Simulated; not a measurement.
The numbers below are computed, except where a source is named.
All-electron atom: neutral berkelium in [Rn] 5f8.5 6d0.5 7s2 (fractional occupations, a model configuration).

Level of theory: Dirac Kohn-Sham, PBE, spin-unpolarised, spherical densities, point nucleus; open shells fill j = l - 1/2 first (a radial shooting solver on a logarithmic mesh with Libxc functionals).

Energy parts (Ry):
| part | energy |
|---|---|
| total | -64458.3914 |
| kinetic | 81751.6526 |
| electron-nucleus | -168990.7887 |
| Hartree | 23839.0045 |
| exchange-correlation | -1058.2597 |

Orbitals (lengths in bohr, moments of r in powers of bohr; <r^-3> diverges for s and p1/2):
| orbital | occ. | eigenvalue (Ry) | <r^-3> |
|---|---|---|---|
| 1s1/2 | 2 | -9702.665 | - |
| 2s1/2 | 2 | -1849.320 | - |
| 2p1/2 | 2 | -1785.333 | - |
| 2p3/2 | 4 | -1417.653 | 42900 |
| 3s1/2 | 2 | -474.6433 | - |
| 3p1/2 | 2 | -445.7229 | - |
| 3p3/2 | 4 | -359.8137 | 10890 |
| 3d3/2 | 4 | -315.3368 | 1949 |
| 3d5/2 | 6 | -298.4833 | 1452 |
| 4s1/2 | 2 | -124.6539 | - |
| 4p1/2 | 2 | -111.4534 | - |
| 4p3/2 | 4 | -88.46066 | 2960 |
| 4d3/2 | 4 | -67.86337 | 502.9 |
| 4d5/2 | 6 | -63.72310 | 363.8 |
| 4f5/2 | 6 | -36.59577 | 92.79 |
| 4f7/2 | 8 | -35.46939 | 86.21 |
| 5s1/2 | 2 | -28.34469 | - |
| 5p1/2 | 2 | -23.02794 | - |
| 5p3/2 | 4 | -17.24792 | 740.3 |
| 5d3/2 | 4 | -9.53317 | 106.5 |
| 5d5/2 | 6 | -8.67358 | 75.71 |
| 6s1/2 | 2 | -4.09212 | - |
| 6p1/2 | 2 | -2.53216 | - |
| 6p3/2 | 4 | -1.62574 | 107.7 |
| 5f5/2 | 6 | -0.43388 | 9.557 |
| 5f7/2 | 2.5 | -0.32447 | 8.532 |
| 7s1/2 | 2 | -0.31372 | - |
| 6d3/2 | 0.5 | -0.12270 | 4.836 |
| 6d5/2 | 0 | -0.08719 | 2.887 |

The highest occupied level is 6d3/2 at -1.669 eV. The density falls to 0.001 e/bohr^3 at r = 5.16 bohr.

Run time: the run behind this needed 0.17 s (wall time) on one thread (processor not recorded).
